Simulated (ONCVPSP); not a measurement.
# Logarithmic derivatives: beryllium (Be), ONCV

beryllium, optimised norm-conserving Vanderbilt (ONCV), made with ONCVPSP 4.0.1 (PBEsol, scalar-relativistic). Core [He], reference 2s2. Waves: 2s: rc 1.65 bohr, ncon 4, nbas 7, qcut 4.5 1/bohr, 2 projectors, debl 1.5 Ha; p scattering state at 0.02 Ha: rc 1.70 bohr, ncon 4, nbas 8, qcut 4.7 1/bohr, 2 projectors, debl 2.3 Ha. Local part: polynomial inside 1.25 bohr (lpopt 5, dvloc0 -1 Ha). Core correction: none.

In the p channel the program set the typed energies aside and used 0.050, 2.350 Ha.

The phase is arctan(r·R′/R) of the radial function R(r), unwrapped; energies in Ha, scanned from -2 to 5 Ha. A pole is an energy at which the radial function vanishes at the test radius. The pseudo phase is shifted by a multiple of π to meet the all-electron one at the reference energy, and phase errors are pseudo minus all-electron; the curves can meet again beyond the range given. Levels narrower than the energy grid can be missing from the lists of poles.

For each channel, where are the poles, and over which energies does the pseudopotential scatter like the atom?

| channel | radius (bohr) | reference energy (Ha) | poles, all-electron | poles, pseudo | unbroken range about the reference energy with phases within 0.05 rad | phase error 1 Ha above the reference energy (rad) |
| --- | --- | --- | --- | --- | --- | --- |
| s | 1.68 | -0.20 | 2.24 | 2.23 | below 3.7 | -0.000 |
| p | 1.73 | 0.05 | 1.46 | 1.46 | the whole range | +0.000 |

Phases in the p channel:

```json
{"E (Ha)": "-1.98", "all-electron": "1.132", "pseudo": "1.132"}
{"E (Ha)": "-1.62", "all-electron": "1.057", "pseudo": "1.058"}
{"E (Ha)": "-1.26", "all-electron": "0.941", "pseudo": "0.941"}
{"E (Ha)": "-0.90", "all-electron": "0.738", "pseudo": "0.738"}
{"E (Ha)": "-0.54", "all-electron": "0.341", "pseudo": "0.341"}
{"E (Ha)": "-0.18", "all-electron": "-0.333", "pseudo": "-0.332"}
{"E (Ha)": "0.18", "all-electron": "-0.917", "pseudo": "-0.917"}
{"E (Ha)": "0.54", "all-electron": "-1.230", "pseudo": "-1.230"}
{"E (Ha)": "0.90", "all-electron": "-1.403", "pseudo": "-1.403"}
{"E (Ha)": "1.26", "all-electron": "-1.519", "pseudo": "-1.519"}
{"E (Ha)": "1.62", "all-electron": "-1.611", "pseudo": "-1.611"}
{"E (Ha)": "1.98", "all-electron": "-1.700", "pseudo": "-1.700"}
{"E (Ha)": "2.34", "all-electron": "-1.805", "pseudo": "-1.805"}
{"E (Ha)": "2.70", "all-electron": "-1.962", "pseudo": "-1.962"}
{"E (Ha)": "3.06", "all-electron": "-2.267", "pseudo": "-2.266"}
{"E (Ha)": "3.42", "all-electron": "-2.980", "pseudo": "-2.972"}
{"E (Ha)": "3.78", "all-electron": "-3.825", "pseudo": "-3.815"}
{"E (Ha)": "4.14", "all-electron": "-4.211", "pseudo": "-4.203"}
{"E (Ha)": "4.50", "all-electron": "-4.384", "pseudo": "-4.378"}
{"E (Ha)": "4.86", "all-electron": "-4.481", "pseudo": "-4.475"}
```

Run time: the ONCVPSP run behind this took 2.3 s on one thread (processor not recorded).
